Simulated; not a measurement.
Dispersion coefficients C6 (hartree bohr^6) between ground-configuration atoms and ions, from the Casimir-Polder integral (3/pi) of alpha_A(iw) alpha_B(iw). Method: scalar-relativistic Kohn-Sham, LB94 model potential, spin-polarised, spherical densities, finite nucleus; open shells are filled with parallel spins first (spin-orbit coupling, left out, can overturn this in heavy ions); Fermi nuclear charge, rms radius of each element as measured or else 0.836 A^(1/3) + 0.57 fm; computed with a radial shooting solver on a logarithmic mesh with Libxc functionals. Response by self-consistent Sternheimer equations with the Hartree and adiabatic LDA kernel, the relativistic mass of each level held fixed and spin-orbit coupling left out. For heavy and open-shell atoms this level of theory can miss by tens of per cent.

C6      Bh+   Ho2+    In+     Fe     F3+     Lr   Ge3+      I
Bh+   294.5
Ho2+  103.7  40.34
In+   193.1  67.55  126.9
Fe    306.3  97.71  203.6  360.8
F3+   14.59  5.794  9.482  13.38  0.8372
Lr    692.2  214.4  464.1  870.0   29.00   2243
Ge3+  59.01  21.49  38.61  59.55   3.050  133.3  12.00
I     311.7  106.8  204.7  331.7   14.91  753.5  61.85  332.5

Static polarisabilities (bohr^3): Bh+ ([Rn] 5f14 6d4 7s2) 28.06, Ho2+ ([Xe] 4f11) 7.542, In+ ([Kr] 4d10 5s2) 19.48, Fe ([Ar] 3d6 4s2) 45.83, F3+ ([He] 2s2 2p2) 0.9450, Lr ([Rn] 5f14 7s2 7p1) 164.1, Ge3+ ([Ar] 3d10 4s1) 5.144, I ([Kr] 4d10 5s2 5p5) 31.32. The combination rule 2 Ca Cb / ((alpha_b/alpha_a) Ca + (alpha_a/alpha_b) Cb) gives 426.4 for In+-Lr, against 464.1 from the integral.

Timing: 8 timed runs behind this needed 0.2 to 4.9 s of wall time each (median 1.2 s), on one thread (processor not recorded).
